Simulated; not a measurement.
`[NH2][Zn][Br]` + HCl → `[Cl][Zn][Br]` + NH₃  (ligand exchange at a Zn–N bond)

Isolated molecules relaxed with PBE0-D4/def2-TZVP; ΔE leaves out vibrations. CBS: MP2 limit from def2 TZ/QZ plus the TZ coupled-cluster correction, frozen cores. This one scheme is used for every species. For Br outer-core shells are correlated without core-valence functions, which leaves a few kJ/mol of doubt a bond. Scalar relativity is left out up to krypton. Each species was taken in one conformer, which may not be the lowest.

```
        species  CCSD(T)/CBS(def2) energy (Eh)
`[NH2][Zn][Br]`                    -4407.67573
            HCl                     -460.38127
 `[Cl][Zn][Br]`                    -4811.59312
            NH₃                      -56.50880
```

**Question.** Work out ΔE.

**Answer.** ΔE = (-4811.59312) + (-56.50880) − (-4407.67573) − (-460.38127) = -0.04492 Eh = -28.2 kcal/mol.

Largest T1 diagnostic among the species: 0.012.

From PBE to PBE0 (25 % exact exchange), in def2-TZVPP and without D4, ΔE moves by −2.2 kcal/mol. Leaving LDA and LC-ωPBE aside and taking each functional with its dispersion term where it has one, the values, not all of them listed here, spread over 4.5 kcal/mol, from BHLYP-D4 to BLYP-D4. LDA lies +2.0 kcal/mol from PBE without D4. In def2-TZVPP, CCSD(T) changes the Hartree–Fock value by +7.8 kcal/mol (the triples alone add +0.8 kcal/mol) and MP2 by +8.4 kcal/mol.

Wall times of runs on species here (2 to 5 atoms): BLYP-D4/def2-TZVPP single point (4 runs), 0.2 to 1.9 s each; PBE0-D4/def2-TZVPP single point (4 runs), 0.2 to 3.4 s each; BHLYP-D4/def2-TZVPP single point (4 runs), 0.25 to 3.7 s each; PBE0-D4/def2-TZVP vibrational analysis (4 runs), 1.5 to 88 s each. They ran on 2 to 4 threads of AMD EPYC 7R13 or Arm Neoverse V2 (where recorded). Some hosts were shared, and the program was a development build.
